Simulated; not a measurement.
Reactions of C$_{3}$H$_{3}$NSi (`C#C[SiH2]C#N`).

Calculated with an electronic-structure code (gas phase, PBE0-D4/def2-TZVP geometries, no zero-point term in ΔE). CCSD(T)/CBS adds triple-zeta CCSD(T) − MP2 to the extrapolated MP2 energy (def2 sets, frozen cores). This one scheme is used for every species. DFT in def2-TZVPP. One conformer a species, not always the lowest.

```
                                                          reaction  r2SCAN-D4 (kJ/mol)  ωB97M-V (kJ/mol)  PBE-D4 (kJ/mol)  MP2/CBS(def2) (kJ/mol)  CCSD(T)/CBS(def2) (kJ/mol)
             `C#C[SiH2]C#N` + `OC(O)O` → `N#COC(O)O` + `C#C[SiH3]`                 101               116               96                     132                         127
           `C#C[SiH2]C#N` + `O[SiH3]` → `C#C[SiH2]O` + `N#C[SiH3]`                 -11               -11              -11                      -9                         -10
 `C#C[SiH2]C#N` + `CO[SiH](C)Cl` → `N#C[SiH2]Cl` + `C#C[SiH](C)OC`                  15                15               15                      15                          15
                 `C#C[SiH2]C#N` + `O=CO` → `N#COC=O` + `C#C[SiH3]`                 150               159              143                     170                         164
               `C#C[SiH2]C#N` + `CC=N` → `C#C/N=C\C` + `N#C[SiH3]`                  56                71               48                      77                          77
`C#C[SiH2]C#N` + `F[CH2][AlH2]` → `C#C[SiH2][CH](F)[AlH2]` + `C#N`                  13                15                9                      23                          21
```

Largest T1 diagnostic: 0.017, for `N#COC=O`.

Wall-clock times of runs on species here (3 to 14 atoms): PBE-D4/def2-TZVPP single point (17 runs), 0.35 to 3.6 s each on 2 to 4 threads, plus one NVIDIA H100 GPU for one of the runs; PBE0-D4/def2-TZVP vibrational analysis (16 runs), 3.6 s to 2.6 min each on 2 to 4 threads, plus one NVIDIA H100 GPU for one of the runs. They ran on various AMD EPYC and Arm Neoverse processors (where recorded). Some hosts and some GPUs were shared, and the program was a development build.
